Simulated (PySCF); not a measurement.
# Unknowns

Theory: shielding tensors at PBE0/pcSseg-1 (GIAO), GFN2-xTB geometry, couplings computed with B3LYP/pcJ-1 (spin–dipole term left out of most H,H and C,H couplings), in PySCF 2.14 (one averaged value for each set of equivalent atoms, non-relativistic, no solvent model, one conformer).

δ = σ(ref) − σ, references computed at the same level: ¹H and ¹³C vs TMS. Multiplet labels drop J under 1 Hz and among equivalent protons, and merge close values. Unscaled 3J(H,H) run several per cent high. Splittings of carbon signals by F and P are missing where no couplings were computed. Where no couplings were computed, multiplicities follow the n + 1 count of equivalent neighbours, and m marks all less simple cases (inequivalent or close neighbours, rings, F or P nearby). Vicinal couplings that depend on rotamer populations or ring flexing (ring, CH–CH, X–H and H–F types) are those of the one conformer. One-bond C–F couplings are unscaled and too large by tens of Hz. Shifts are as computed. Against solution values, carbons near 30 ppm lie about +3 ppm off and those near 130 ppm about +5 ppm. Of 1211 compounds with measured shifts, 218 miss one by over three times the rms of a fit or turn the order of signals round; such compounds aren't used in these exercises.

**Question.** C$_{4}$H$_{5}$FO. ¹H NMR (400 MHz, computed): δ 1.65 (m, 1H), 1.18 (m, 2H), 1.12 (m, 2H). ¹³C{¹H} NMR (computed): δ 175.7 (C, d, J = 405.6 Hz), 14.2 (CH2, d, J = 2.2 Hz), 12.6 (CH, d, J = 82.9 Hz). Give a structure.

**Answer.** SMILES O=C(F)C1CC1. Rings plus π bonds: 2 (1 ring in the answer). 3 carbon signals for 4 carbons: some carbons are equivalent by symmetry or fast rotation. Carbon types of the structure: 1 × C, 1 × CH, 2 × CH2, which accounts for all hydrogens. δC 175.7: carbonyl carbon. δC 14.2, 12.6: three-membered-ring carbon; carbons of three-membered rings are unusually shielded. δH 1.65, 1.18, 1.12: hydrogen on a three-membered-ring carbon.

The data come from this structure; uniqueness wasn't tested.

**Question.** C$_{9}$H$_{8}$P$_{2}$. ¹H NMR (400 MHz, computed): δ 9.31 (m, 1H), 7.51 (m, 1H), 6.01 (m, 1H), 5.85 (m, 1H), 4.68 (s, 1H), 2.91 (m, 3H). ¹³C{¹H} NMR (computed): δ 193.6, 175.7, 165.1, 149.9, 146.7, 127.1, 110.5, 90.6, 28.0. Give a structure.

**Answer.** SMILES C#Cc1pcc(C=C)c(C)p1. 9 carbon signals for 9 carbons: no two carbons are equivalent. Carbon types of the structure: 4 × C, 3 × CH, 1 × CH2, 1 × CH3, which accounts for all hydrogens. δC 149.9: alkene CH; as expected for a trigonal carbon in a double bond. δC 127.1: terminal =CH2 carbon; an sp2 carbon of a C=C bond. δC 90.6: alkyne carbon; the triple bond shields along its axis, which puts it between sp3 and sp2 carbons. δH 9.31: hydrogen on an aromatic CH; the ring current deshields protons in the ring plane.

The shifts were computed for this structure.

Wall-clock times: B3LYP/pcJ-1 indirect spin-spin coupling (11 atoms), 24 s; PBE0/pcSseg-1 NMR shielding (2 runs, 11 to 19 atoms), 11 to 86 s each. They ran on one thread of Arm Neoverse V1 (where recorded). The times give a sense of scale, and aren't a controlled comparison. Some hosts were shared with other jobs, which can slow a run.
